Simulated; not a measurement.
The numbers below are computed, except where a source is named.
Neutral ruthenium, configuration [Kr] 4d7 5s1. Code: a radial shooting solver on a logarithmic mesh with Libxc functionals. Model: scalar-relativistic Kohn-Sham, SCAN, spin-unpolarised, spherical densities, finite nucleus; meta-GGA in the generalised Kohn-Sham scheme; Fermi nuclear charge, rms radius 4.4809 fm.

Normalised radial functions P(r) = r R(r), r in bohr:

```
   r/bohr * 4p, o 5s (the largest magnitude, 1.07, reaches the edge; | marks zero, & curves that meet)
 0.004892                             *o
 0.005695                             *o
 0.006577                             *o
 0.007595                             |&
 0.008772                             |&
  0.01021                             |*o
  0.01179                             |*o
  0.01362                             |*o
  0.01573                             | &
  0.01831                             | &
  0.02115                             | o*
  0.02442                             |o  *
  0.02821                             |o  *
  0.03257                             |o   *
  0.03792                             o     *
   0.0438                             o      *
  0.05058                            o|       *
  0.05841                            o|        *
    0.068                           o |        *
  0.07853                           o |        *
   0.0907                          o  |        *
   0.1047                          o  |      *
   0.1219                           o |    *
   0.1408                           o | *
   0.1626                           * o
   0.1878                       *     |o
   0.2187                   *         |  o
   0.2525                *            |   o
   0.2916               *             |   o
   0.3368                *            |   o
   0.3921                   *         |  o
   0.4528                         *   o
    0.523                           o |   *
    0.604                        o    |           *
   0.6975                       o     |                  *
    0.812                      o      |                        *
   0.9378                       o     |                          *
    1.083                          o  |                          *
    1.251                             o                       *
    1.456                             |   o              *
    1.682                             |        o    *
    1.942                             |        *  o
    2.243                             |     *       o
    2.611                             |  *           o
    3.016                             | *            o
    3.483                             |*            o
    4.022                             *           o
    4.682                             *        o
    5.407                             *      o
    6.245                             *    o
    7.212                             *  o
    8.396                             * o
    9.697                             *o
     11.2                             &
```

4p: eigenvalue -47.922 eV, 2 radial nodes at r = 0.151, 0.489 bohr, <r> = 1.13 bohr, 90 % of the charge inside 1.67 bohr. 5s: eigenvalue -4.255 eV, 4 radial nodes at r = 0.0422, 0.169, 0.466, 1.24 bohr, <r> = 3.36 bohr, 90 % of the charge inside 5.09 bohr.

Time and hardware: the calculation behind this needed 0.08 s of wall time on one thread (processor not recorded).
